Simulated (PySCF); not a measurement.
HFSi, triplet, geometry from GFN2-xTB of the parent state.

PySCF was given this input:
```python
from pyscf import gto, scf, dft

mol = gto.M(
    atom='''
Si   -0.24845443   -0.32714290    0.45770159
H    -0.88585188   -1.16646728   -0.57945722
F     0.48491266    0.63849643   -0.64759612
''',
    basis='6-31g**',
    spin=2,
    verbose=3,
)

mf = dft.ROKS(mol)
mf.xc = 'r2scan'
mf.kernel()
mf.analyze()
```

### Question
What nuclear repulsion energy does PySCF with R2SCAN/6-31G** give?

### Answer
47.7490 Eh

### Question
What is the computed dipole moment (R2SCAN/6-31G**)?

### Answer
1.68 D

### Question
Estimate the number of basis functions that R2SCAN/6-31G** returns for this input.

### Answer
37

### Question
What total energy does R2SCAN/6-31G** give?

### Answer
-389.7675 Eh

These values belong to the state on which the SCF converged, which isn't shown to be the lowest.
